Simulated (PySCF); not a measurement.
C5H13O2Si, doublet, at a GFN2-xTB geometry. Base run: PySCF with DF-M06/def2-SV(P).

Input for PySCF:
```python
from pyscf import gto, scf, dft

mol = gto.M(
    atom='''
C    -0.536084    1.597414   -1.871818
Si   -0.117366    0.938428   -0.195228
O    -1.026667   -0.322038    0.287788
C    -2.410923   -0.385947    0.474641
C    -2.770103   -1.681093    1.188585
O     1.396561    0.400618   -0.356988
C     2.182253   -0.314634    0.555323
C     3.411890   -0.861197   -0.154675
H    -1.554598    1.742978   -2.184757
H     0.202538    1.999012   -2.539716
H    -0.216313    1.979108    0.846769
H    -2.747467    0.477240    1.062355
H    -2.908769   -0.341472   -0.502234
H    -2.431122   -2.531904    0.603410
H    -2.285934   -1.715382    2.161227
H    -3.846348   -1.746372    1.323586
H     1.596478   -1.134162    0.986002
H     2.482845    0.355616    1.371043
H     3.986719   -0.043298   -0.581160
H     3.108586   -1.525987   -0.958968
H     4.035169   -1.409270    0.546898
''',
    basis='def2-sv(p)',
    charge=0,
    spin=1,
    verbose=3,
)

mf = dft.UKS(mol)
mf.xc = 'm06'
mf = mf.density_fit(auxbasis='def2-universal-jkfit')
mf.kernel()
mf.analyze()
```

The base run was repeated with changes; each row names its change, and settings that it needs were set with it.

```
change                                     ΔE vs base (mEh)  grid points  electrons on the grid                outcome
-----------------------------------------  ----------------  -----------  ---------------------  ---------------------
base                                                  0.000       245440               73.00004              converged
grids.level = 5                                      -0.037       650424               73.00000              converged
grids.atom_grid = (150, 974)                              -            -                      -  cut at the time limit
grids.prune = dft.gen_grid.treutler_prune             0.721       212320               73.00005              converged
grids.prune = off                                     0.003       389576               73.00004              converged
grids.prune = dft.gen_grid.sg1_prune                 -0.145       106856               72.99983              converged
grids.level = 0                                      96.201        17288               72.97015              converged
grids.atom_grid = (30, 110)                          -0.618        51736               73.00026              converged
grids.radi_method = mura_knowles                      0.011       234128               73.00004              converged
grids.atom_grid = (75, 302)                           0.055       305520               73.00005              converged
grids.level = 1                                       0.312        74808               72.99990              converged
```

Open shells are given as the SCF converged; they aren't shown to be the lowest states, and a large step between rows can be another state.
